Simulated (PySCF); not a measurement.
**Electron affinity of Po by level of theory**

Po⁻ [Xe] 4f14 5d10 6s2 6p5 (2P) → Po [Xe] 4f14 5d10 6s2 6p4 (3P), as a difference of total energies. Calculation: PySCF 2.14, in aug-cc-pV5Z-PP with ECP60MDF; a scalar-relativistic core potential. The calculations carry no spin-orbit coupling.

```
 method  electron affinity (eV)
    UHF                   0.915
wB97X-V                   1.926
   BP86                   2.115
  B3LYP                   2.039
```

Spin-orbit coupling is strong in these open shells (close to jj coupling). The scalar numbers leave it out and a first-order estimate fails, so it can dominate the gap to the real levels.

In the anion the highest occupied orbital energy is positive at BP86, B3LYP, a self-interaction effect; the basis confines that electron, and the energy difference can still be sensible.
